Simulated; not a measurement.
Gas-phase electronic energies from the program, PBE0-D4/def2-TZVP geometries. CBS: MP2 limit from def2 TZ/QZ plus the TZ coupled-cluster correction, frozen cores. Functionals use def2-TZVPP. HSE06 is defined as in plane-wave codes. Each species was taken in one conformer, which may not be the lowest.

`CCCNCCC` + `Oc1ccccc1` → `CCOc1ccccc1` + `CCCNC`  (substitution at a C–C bond)

`CCCNCCC`:

```xyz
22

C    -2.965   -0.311    0.390
C    -2.297    0.759   -0.455
C    -1.001    0.298   -1.100
N     0.002   -0.029   -0.108
C     1.251   -0.479   -0.680
C     2.277   -0.828    0.383
C     2.699    0.356    1.238
H    -3.876    0.064    0.861
H    -2.292   -0.665    1.172
H    -3.239   -1.175   -0.224
H    -2.092    1.646    0.159
H    -2.977    1.094   -1.246
H    -1.192   -0.605   -1.693
H    -0.650    1.067   -1.812
H     0.167    0.785    0.473
H     1.038   -1.370   -1.281
H     1.687    0.265   -1.375
H     1.866   -1.618    1.021
H     3.157   -1.247   -0.115
H     1.872    0.736    1.844
H     3.497    0.079    1.931
H     3.069    1.179    0.619
```

`Oc1ccccc1`:

Cartesian coordinates in Å:
```
O -0.923 -0.427 -2.267
C -0.415 -0.189 -1.033
C 0.569 0.786 -0.920
C 1.118 1.064 0.320
C 0.697 0.381 1.453
C -0.285 -0.590 1.332
C -0.842 -0.878 0.096
H -1.589 -1.118 -2.207
H 0.890 1.313 -1.810
H 1.885 1.826 0.401
H 1.130 0.604 2.421
H -0.624 -1.133 2.207
H -1.611 -1.640 0.006
```

`CCOc1ccccc1`:

Cartesian coordinates in Å:
```
C 0.050 1.157 -3.124
C -0.311 1.052 -1.666
O 0.392 -0.047 -1.124
C 0.215 -0.339 0.184
C 0.927 -1.436 0.667
C 0.809 -1.811 1.990
C -0.017 -1.102 2.856
C -0.721 -0.014 2.373
C -0.614 0.376 1.043
H -0.229 0.246 -3.657
H 1.123 1.312 -3.245
H -0.476 1.999 -3.580
H -1.391 0.900 -1.541
H -0.038 1.969 -1.129
H 1.567 -1.978 -0.019
H 1.369 -2.666 2.353
H -0.108 -1.398 3.894
H -1.370 0.549 3.035
H -1.176 1.231 0.691
```

`CCCNC`:

```xyz
16

C     0.533   -0.987   -1.637
C     1.113   -0.207   -0.471
C     0.250    0.975   -0.053
N    -1.080    0.576    0.370
C    -1.123   -0.033    1.680
H    -0.465   -1.355   -1.397
H     1.163   -1.840   -1.898
H     0.444   -0.354   -2.525
H     2.107    0.175   -0.727
H     1.263   -0.873    0.386
H     0.779    1.542    0.735
H     0.138    1.647   -0.910
H    -1.696    1.376    0.346
H    -0.623    0.563    2.463
H    -0.643   -1.015    1.659
H    -2.161   -0.189    1.978
```

Task: Is it downhill or uphill in electronic energy at CCSD(T)/CBS, and by how much? (An estimate is asked.)

Result: Computed: Uphill: ΔE = +40.2 kJ/mol.

Task: What do these levels give: BLYP-D4, r2SCAN-D4, r2SCAN0-D4, HSE06-D4, revPBE, PBE0, BHLYP, CAM-B3LYP, HF/def2-TZVPP, SCS-MP2/def2-TZVPP, SCS-MP2/def2-QZVPP, CCSD/CBS(def2)? (Best estimate.)

Result: The calculation gave: BLYP-D4 30.0, r2SCAN-D4 36.9, r2SCAN0-D4 39.0, HSE06-D4 38.9, revPBE 37.9, PBE0 39.7, BHLYP 34.5, CAM-B3LYP 33.6, HF/def2-TZVPP 33.6, SCS-MP2/def2-TZVPP 37.8, SCS-MP2/def2-QZVPP 39.0, CCSD/CBS(def2) 40.8 kJ/mol.

Largest T1 diagnostic among the species: 0.011.

Leaving LDA and LC-ωPBE aside and taking each functional with its dispersion term where it has one, the values, not all of them listed here, spread over 10.8 kJ/mol, from BLYP-D4 to PBE-QIDH. In def2-TZVPP, CCSD(T) changes the Hartree–Fock value by +4.7 kJ/mol (the triples alone add −0.7 kJ/mol) and MP2 changes it by +7.3 kJ/mol. At CCSD(T), def2-SVP lies −4.8 kJ/mol from the extrapolated value and def2-TZVPP −1.9 kJ/mol.

Wall-clock times of runs on species here (13 to 22 atoms): PBE0-D4/def2-TZVPP single point (4 runs), 2.2 to 6 s each on 2 to 4 threads, plus one NVIDIA H100 GPU for 3 of the runs; LC-wPBE/def2-TZVPP single point (4 runs), 2.7 to 6.5 s each on 2 to 4 threads, plus one NVIDIA H100 GPU for 3 of the runs; r2SCAN-D4/def2-TZVPP single point (4 runs), 3.3 to 6.5 s each on 2 to 4 threads, plus one NVIDIA H100 GPU for 3 of the runs; r2SCAN0-D4/def2-TZVPP single point (4 runs), 2.6 to 11 s each on 2 to 4 threads, plus one NVIDIA H100 GPU for 3 of the runs; PBE0-D4/def2-TZVP relaxation (4 runs), 10 to 27 s each on 2 to 4 threads, plus one NVIDIA H100 GPU for 3 of the runs; PBE0-D4/def2-TZVP vibrational analysis (2 runs), 74 s to 2.6 min each on 2 to 4 threads, plus one NVIDIA H100 GPU for one of the runs. They ran on AMD EPYC 7R13 or Intel Xeon Platinum 8581C. The hosts and some GPUs were shared, so the times are rough. The program was a development build.
